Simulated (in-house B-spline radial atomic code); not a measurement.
## Binding energies in neutral einsteinium

NIST's tabulated ground configuration is [Rn] 5f11 7s2; each binding energy is the energy of the ion with one electron taken from that subshell, relaxed, less that of the parent. Level of theory: Dirac-Kohn-Sham LDA VWN5, spherical fractional occupations, Fermi nucleus of rms radius 5.85048 fm; calculated with a radial B-spline atomic code at the basis-set limit. Energies include first-order Breit, QED and recoil terms.

```json
{"subshell": "1s", "X-ray name": "K", "binding energy (eV)": "138508", "-ε (eV)": "138487.9", "relaxation (eV)": "-870.8"}
{"subshell": "2s", "X-ray name": "L1", "binding energy (eV)": "26646.9", "-ε (eV)": "26615.3", "relaxation (eV)": "-167.2"}
{"subshell": "2p1/2", "X-ray name": "L2", "binding energy (eV)": "25865.2", "-ε (eV)": "25776.5", "relaxation (eV)": "-223.3"}
{"subshell": "2p3/2", "X-ray name": "L3", "binding energy (eV)": "20324.9", "-ε (eV)": "20233.3", "relaxation (eV)": "-163.0"}
{"subshell": "3s", "X-ray name": "M1", "binding energy (eV)": "6889.9", "-ε (eV)": "6871.3", "relaxation (eV)": "-48.3"}
{"subshell": "3p1/2", "X-ray name": "M2", "binding energy (eV)": "6502", "-ε (eV)": "6477.9", "relaxation (eV)": "-53.2"}
{"subshell": "3p3/2", "X-ray name": "M3", "binding energy (eV)": "5205.1", "-ε (eV)": "5176.5", "relaxation (eV)": "-43.5"}
{"subshell": "3d3/2", "X-ray name": "M4", "binding energy (eV)": "4594.9", "-ε (eV)": "4552.0", "relaxation (eV)": "-53.6"}
{"subshell": "3d5/2", "X-ray name": "M5", "binding energy (eV)": "4342.9", "-ε (eV)": "4299.7", "relaxation (eV)": "-50.5"}
{"subshell": "4s", "X-ray name": "N1", "binding energy (eV)": "1833", "-ε (eV)": "1821.0", "relaxation (eV)": "-19.6"}
{"subshell": "4p1/2", "X-ray name": "N2", "binding energy (eV)": "1650.5", "-ε (eV)": "1637.8", "relaxation (eV)": "-19.9"}
{"subshell": "4p3/2", "X-ray name": "N3", "binding energy (eV)": "1300", "-ε (eV)": "1285.9", "relaxation (eV)": "-17.2"}
{"subshell": "4d3/2", "X-ray name": "N4", "binding energy (eV)": "1010.6", "-ε (eV)": "994.8", "relaxation (eV)": "-17.6"}
{"subshell": "4d5/2", "X-ray name": "N5", "binding energy (eV)": "947.9", "-ε (eV)": "931.9", "relaxation (eV)": "-16.9"}
{"subshell": "4f5/2", "X-ray name": "N6", "binding energy (eV)": "566.2", "-ε (eV)": "547.9", "relaxation (eV)": "-18.2"}
{"subshell": "4f7/2", "X-ray name": "N7", "binding energy (eV)": "548.9", "-ε (eV)": "530.6", "relaxation (eV)": "-17.8"}
{"subshell": "5s", "X-ray name": "O1", "binding energy (eV)": "423.5", "-ε (eV)": "416.4", "relaxation (eV)": "-9.0"}
{"subshell": "5p1/2", "X-ray name": "O2", "binding energy (eV)": "347.9", "-ε (eV)": "340.8", "relaxation (eV)": "-8.8"}
{"subshell": "5p3/2", "X-ray name": "O3", "binding energy (eV)": "257.2", "-ε (eV)": "249.9", "relaxation (eV)": "-8.0"}
{"subshell": "5d3/2", "X-ray name": "O4", "binding energy (eV)": "146.2", "-ε (eV)": "139.0", "relaxation (eV)": "-7.5"}
{"subshell": "5d5/2", "X-ray name": "O5", "binding energy (eV)": "132.8", "-ε (eV)": "125.5", "relaxation (eV)": "-7.3"}
{"subshell": "6s", "X-ray name": "P1", "binding energy (eV)": "63.29", "-ε (eV)": "57.87", "relaxation (eV)": "-5.77"}
{"subshell": "6p1/2", "X-ray name": "P2", "binding energy (eV)": "40.75", "-ε (eV)": "35.53", "relaxation (eV)": "-5.46"}
{"subshell": "6p3/2", "X-ray name": "P3", "binding energy (eV)": "26.6", "-ε (eV)": "21.72", "relaxation (eV)": "-4.94"}
{"subshell": "5f", "X-ray name": "-", "binding energy (eV)": "10.7", "-ε (eV)": "4.59", "relaxation (eV)": "-5.98"}
{"subshell": "7s", "X-ray name": "-", "binding energy (eV)": "6.91", "-ε (eV)": "4.22", "relaxation (eV)": "-2.71"}
```

Relaxation = -ε minus the binding energy without Breit, QED and recoil terms. With a density functional, K lines can miss by some tenths of a per cent, more in light atoms. For a density functional the relaxation so defined is negative, because -ε of a Kohn-Sham level is smaller than the binding energy.

Emission lines follow as differences of binding energies, with λ = 12398.42 eV·Å / E:

| line | holes | energy (eV) | wavelength (Å) |
| --- | --- | --- | --- |
| K-L3 | 1s → 2p3/2 | 118182.9 | 0.10491 |
| K-L2 | 1s → 2p1/2 | 112642.6 | 0.11007 |
| K-M3 | 1s → 3p3/2 | 133302.7 | 0.09301 |
| L3-M5 | 2p3/2 → 3d5/2 | 15982.0 | 0.77577 |
| L2-M4 | 2p1/2 → 3d3/2 | 21270.3 | 0.5829 |
| L1-M3 | 2s → 3p3/2 | 21441.8 | 0.57824 |
| L3-M1 | 2p3/2 → 3s | 13435.0 | 0.92284 |
| L2-N4 | 2p1/2 → 4d3/2 | 24854.6 | 0.49884 |
| M5-N7 | 3d5/2 → 4f7/2 | 3794.0 | 3.2679 |
| M4-N6 | 3d3/2 → 4f5/2 | 4028.7 | 3.0775 |

(1) What screening constant σ does Moseley's law, E = (3/4)·13.6057 eV·(Z - σ)², need for K-L3?

Moseley's non-relativistic formula needs a falling, then negative, screening constant for heavy elements, because relativity binds the 1s electron more strongly than the formula allows.

(2) What does it cost to remove both a 4d3/2 and a 5d5/2 electron?

(3) What does it cost to remove two 4f5/2 electrons?

(4) What does it cost to remove both a 2s and a 5f electron?

Results:

(1) σ = -8.62.

(2) 1161.9 eV, which is 18.58 eV more than the two single binding energies together.

(3) 1171 eV, which is 38.73 eV more than the two single binding energies together.

(4) 26673 eV, which is 14.94 eV more than the two single binding energies together.

Time and hardware: 40 timed runs behind this took 2.2 to 3.1 s of wall time each (median 2.4 s), on one thread (processor not recorded).
